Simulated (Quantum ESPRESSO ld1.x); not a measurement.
Results of a calculation; reference values are marked as such.
Question: Coherent X-ray form factor from a spherical all-electron density. Level of theory: scalar-relativistic Kohn-Sham, LDA (Slater exchange, Perdew-Zunger correlation), spin-polarised, spherical densities, point nucleus (ld1.x of Quantum ESPRESSO 7.5).

sin(theta)/lambda (1/angstrom)  f0 (electrons)
0.05                                    81.505
0.1                                     80.072
0.15                                    77.841
0.2                                     75.011
0.25                                    71.801
0.3                                     68.414
0.4                                     61.705
0.5                                     55.613
0.6                                     50.311
0.8                                     41.792
1                                       35.362
1.25                                    29.166
1.5                                     24.258
2                                       17.610

The species is in the configuration that NIST lists as its ground one. Which atom or ion scatters so?

Answer: The uranium ion U10+, [Hg] 6p2. Extrapolating in s^2 from the first two rows gives f0(0) = 82.0, near the electron count 82; among species with that count, the fall with angle is slower the higher Z, and the table is that of Z = 92.

Timing: the run behind this took 0.92 s of wall time on one thread (processor not recorded).
